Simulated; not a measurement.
Reactions of `CC(C)[Si]Cl`.

Isolated molecules relaxed with PBE0-D4/def2-TZVP; ΔE leaves out vibrations. CBS: MP2 limit from def2 TZ/QZ plus the TZ coupled-cluster correction, frozen cores. This one scheme is used for every species. DFT in def2-TZVPP. def2 core potentials past Kr. For Br, Cd, Ga, Ge, Mg outer-core shells are correlated without core-valence functions, which leaves a few kJ/mol of doubt a bond. Scalar relativity is left out up to krypton. One conformer a species, not always the lowest.

```
                                                                    reaction  CCSD(T)/CBS(def2) (eV)
             `CC(C)[Si]Cl` + `[OH][Ge][OH]` → `[SiH]Cl` + `CC(C)[O][Ge][OH]`                       ?
          `CC(C)[Si]Cl` + `C[S][Cd][NH2]` → `CS[Si]Cl` + `C[CH](C)[Cd][NH2]`                       ?
                 `CC(C)[Si]Cl` + `FC([SiH3])S` → `CSC(F)[SiH3]` + `CC[Si]Cl`                    0.01
                       `CC(C)[Si]Cl` + `CCC(C)S` → `CC[Si]Cl` + `CC(C)C(C)S`                   -0.03
                                   `CC(C)[Si]Cl` + H₂S → `S[Si]Cl` + propane                   -1.27
            `CC(C)[Si]Cl` + `[NH2][Mg][OH]` → `N[Si]Cl` + `C[CH](C)[Mg][OH]`                   -0.38
                           `CC(C)[Si]Cl` + `CC(N)F` → `CNC(C)F` + `CC[Si]Cl`                       ?
                    `CC(C)[Si]Cl` + `OC(F)Cl` → `CC(C)[SiH]` + `OC(F)(Cl)Cl`                    2.36
`CC(C)[Si]Cl` + `[OH][Ga]([OH])[Br]` → `Cl[Si]Br` + `C[CH](C)[Ga]([OH])[OH]`                   -0.10
```

(1) Fill in the missing values. (Estimate.)

Largest T1 diagnostic: 0.015, for `[OH][Ge][OH]`.

## Answers

(1) The calculation gave: `CC(C)[Si]Cl` + `[OH][Ge][OH]` → `[SiH]Cl` + `CC(C)[O][Ge][OH]`: +0.65 eV; `CC(C)[Si]Cl` + `C[S][Cd][NH2]` → `CS[Si]Cl` + `C[CH](C)[Cd][NH2]`: -0.03 eV; `CC(C)[Si]Cl` + `CC(N)F` → `CNC(C)F` + `CC[Si]Cl`: +0.29 eV.

Wall times of runs on species here (3 to 18 atoms): PBE0-D4/def2-TZVPP single point (26 runs), 0.25 to 15 s each on 2 to 4 threads, plus one NVIDIA H100 GPU for 3 of the runs; PBE0-D4/def2-TZVP vibrational analysis (20 runs), 2.9 s to 4.3 min each on 2 to 4 threads. They ran on various AMD EPYC, Arm Neoverse and Intel Xeon processors (where recorded). Some hosts and some GPUs were shared, so the times are rough. The program was a development build.
